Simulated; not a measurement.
The gradient vanishes at this geometry of CH5BO (point group Cs).

```xyz
8

C      0.9628    -0.0331     0.3016
B     -0.4690     0.1997    -0.2820
O     -1.4773    -0.6606     0.0607
H      1.6942    -0.1528    -0.5158
H      1.2984     0.8588     0.8577
H      1.0312    -0.9068     0.9648
H     -0.7173     1.1208    -1.0310
H     -2.3232    -0.4260    -0.3559
```
Charge 0, spin multiplicity 1.

Task: A frequency calculation with PBE/def2-TZVP, restricted as run follows. What does it show?

Result: Minimum. Vibrational wavenumbers (cm⁻¹): 116, 376, 532, 756, 773, 904, 959, 1039, 1155, 1267, 1350, 1407 (the lowest ones).
